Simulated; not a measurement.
Reactions of `C[SiH](O)CF`.

Gas-phase electronic energies from the program, PBE0-D4/def2-TZVP geometries. CCSD(T)/CBS is the MP2 limit (def2-TZVPP, def2-QZVPP) plus CCSD(T) − MP2 in def2-TZVPP, frozen cores. This one scheme is used for every species, atoms too. Functionals use def2-TZVPP. B3LYP here is the variant with VWN-RPA as its local correlation; programs differ in this. Open shells (•) are unrestricted, without spin–orbit coupling. Spin–orbit coupling would lower the free atoms: a little for C, F, O, Si. Bonds to Ge are less sure, by a few kJ/mol each and by 10 to 20 or more in all where they break to atoms, as the def2 sets lack core-valence functions. Scalar relativity is left out up to krypton. One conformer a species, not always the lowest.

```tsv
reaction	MP2/CBS(def2) (kJ/mol)	CCSD/CBS(def2) (kJ/mol)	B3LYP-D4 (kJ/mol)	ωB97X-V (kJ/mol)	CCSD(T)/CBS(def2) (kJ/mol)
`C[SiH](O)CF` + `B[NH][GeH3]` → `B[N]([GeH3])CF` + `C[SiH2]O`	24	26	27	24	25
`C[SiH](O)CF` + H–F → `C[SiH](F)CF` + H₂O	-41	-45	-45	-45	-43
`C[SiH](O)CF` → `OCF` + `C[SiH]`	383	358	351	363	360
`C[SiH](O)CF` + `O[SiH](O)O` → `C[SiH](O)O[SiH](O)O` + fluoromethane	-157	-156	-155	-151	-154
`C[SiH](O)CF` + `C=O` → `O=C[SiH](O)CF` + CH₄	14	14	8	11	12
`C[SiH](O)CF` + HCl → `O[SiH](Cl)CF` + CH₄	-114	-109	-112	-110	-109
`C[SiH](O)CF` + H₂ → `C[SiH2]CF` + H₂O	83	75	79	78	77
`C[SiH](O)CF` → 2 C• + F• + 7 H• + O• + Si•	4567	4443	4483	4502	4500
`C[SiH](O)CF` + H₂S → `C[SiH](O)CS` + H–F	-79	-61	-50	-49	-66
`C[SiH](O)CF` + `O[SiH2]O` → `C[SiH](O)O[SiH2]O` + fluoromethane	-152	-151	-151	-147	-150
```

Largest T1 diagnostic: 0.015, for `C=O`.

Wall times of runs on species here (2 to 15 atoms): PBE0-D4/def2-TZVPP single point (23 runs), 0.05 to 4.2 s each on 2 to 4 threads, plus one NVIDIA H100 GPU for 2 of the runs; PBE0-D4/def2-TZVP relaxation (23 runs), 0.15 s to 2.1 min each on 2 to 4 threads, plus one NVIDIA H100 GPU for 2 of the runs. They ran on various AMD EPYC, Arm Neoverse and Intel Xeon processors (where recorded). Some hosts and some GPUs were shared with other jobs. The program was a development build.
